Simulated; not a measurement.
```yaml
crystal:
  periodic: [false, false, false]
  atoms:
    - {symbol: Cs, position_ang: [0.689704, 3.246235, 1.649954]}
    - {symbol: Cs, position_ang: [-0.069042, -2.091650, 1.761122]}
    - {symbol: Cs, position_ang: [-0.433970, -1.069513, -3.517470]}
    - {symbol: I, position_ang: [-0.153767, 0.764375, 4.041256]}
    - {symbol: I, position_ang: [-0.587874, 2.380278, -1.857081]}
    - {symbol: I, position_ang: [1.834404, 0.469477, -0.787948]}
    - {symbol: I, position_ang: [-1.279456, -3.699201, -1.289824]}
basis:
  gaussian: {orbitals: def2-TZVP, initial_orbitals: start.molden}
magnetization: {spin_polarized: true, initial_magnetization: 1}
hamiltonian: {xc: {name: CAM-B3LYP}, dispersion: d4}
scf: {omitted_lower_state_checks: [starts]}
output: {orbitals: {seedname: orbitals}}
```

The file start.molden holds the orbitals of an earlier run on this structure, at another level or in another basis.

```sh
$ dft run in.yaml --threads 4 --pin off --events-out ev --progress --plain --max-ram 4787MiB
```

**Question.** Does this run fit into the memory that it is given?

**Answer.** No. It has 287 basis functions, and the program plans for 6 GiB where 5 GiB are given.

Run time: the CAM-B3LYP-D4/def2-TZVP single point behind this (7 atoms in its input) lasted 2.1 s of wall time on 4 threads of Intel Xeon 6975P-C. The host was shared, so the time is rough. The program was a development build.
